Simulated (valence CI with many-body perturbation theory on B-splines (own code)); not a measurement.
Results of a calculation; reference values are marked as such.
## From CI to CI+MBPT in Lv67+

Method: relativistic CI+MBPT: three valence electrons over a frozen Dirac-Fock core [Kr] 4d10, radial functions for each j: 8 s, 8 p, 9 d, 9 f, 6 g, 3 h, 2 i, with the one-electron correlation potential Σ1 (screened to all orders), the two-electron term Σ2, the three-electron term Σ3, Breit, model QED; selected single and double excitations, second order for the rest, scaled by the run's own slope (own B-spline code, finite nucleus).

No measured spectrum was set against this ion. As an estimate, large intervals hold to a few tenths of a per cent, small ones and those within an open d or f shell to about a per cent. Core correlation moves these levels by up to 13000 cm⁻¹, and in measured spectra 5 to 20 % of such shifts remained as error; rates that hang on mixing are uncertain with them. Only levels of the ground parity were solved; by the run's estimate the other parity begins above the list, which can be wrong where configurations are misplaced. The start configuration was taken from a lighter ion of the sequence.

Each rung adds one term. CI alone is the Dirac-Coulomb CI over the frozen core; QED comes last and gives the full result, which names the levels. Energies are above (4f5/2^3) J=9/2 on the same rung, in cm⁻¹.

Levels are named by their leading jj configuration (3d3/2^4 stands for four electrons in 3d with j = 3/2), which in mixed levels can hold well under half, so a name can repeat and another be missing. Letters in brackets count levels of one name in rising energy.

```
                     Level  CI alone
           (4f5/2^3) J=3/2     86206
           (4f5/2^3) J=5/2    144658
(4f5/2^2 4f7/2) J=11/2 [a]    421856
 (4f5/2^2 4f7/2) J=9/2 [a]    464570
    (4f5/2^2 4f7/2) J=13/2    505833
 (4f5/2^2 4f7/2) J=5/2 [a]    498360
 (4f5/2^2 4f7/2) J=7/2 [a]    503874
 (4f5/2^2 4f7/2) J=3/2 [a]    499939
    (4f5/2^2 4f7/2) J=15/2    549322
 (4f5/2^2 4f7/2) J=7/2 [b]    546370
 (4f5/2^2 4f7/2) J=5/2 [b]    566847
     (4f5/2^2 4f7/2) J=1/2    568637
 (4f5/2^2 4f7/2) J=3/2 [b]    568670
(4f5/2^2 4f7/2) J=11/2 [b]    578550
 (4f5/2^2 4f7/2) J=9/2 [b]    618070
 (4f5/2^2 4f7/2) J=7/2 [c]    754958
```

(1) What do these energies become with core correlation, Breit and QED?

(2) How does the ionisation energy move along the ladder, and which term matters most?

Results:

(1) (4f5/2^3) J=3/2 87722 (+1515); (4f5/2^3) J=5/2 145881 (+1223); (4f5/2^2 4f7/2) J=11/2 [a] 416655 (-5200); (4f5/2^2 4f7/2) J=9/2 [a] 459177 (-5394); (4f5/2^2 4f7/2) J=13/2 493212 (-12621); (4f5/2^2 4f7/2) J=5/2 [a] 495444 (-2916); (4f5/2^2 4f7/2) J=7/2 [a] 498614 (-5259); (4f5/2^2 4f7/2) J=3/2 [a] 499041 (-898); (4f5/2^2 4f7/2) J=15/2 531118 (-18203); (4f5/2^2 4f7/2) J=7/2 [b] 542227 (-4143); (4f5/2^2 4f7/2) J=5/2 [b] 562995 (-3851); (4f5/2^2 4f7/2) J=1/2 563672 (-4965); (4f5/2^2 4f7/2) J=3/2 [b] 564354 (-4317); (4f5/2^2 4f7/2) J=11/2 [b] 565936 (-12614); (4f5/2^2 4f7/2) J=9/2 [b] 605172 (-12898); (4f5/2^2 4f7/2) J=7/2 [c] 744473 (-10484).

(2) CI alone 4647.8, + Σ1 4652.0, + Σ2 4660.0, + Σ3 4660.1, + Breit 4657.2, + QED 4657.7 eV. The largest step is Σ2, 8.0 eV.

Time and hardware: the calculation behind this took 79 s (wall time) on one thread of Intel Xeon at 2.3 GHz. The host was shared with other jobs.
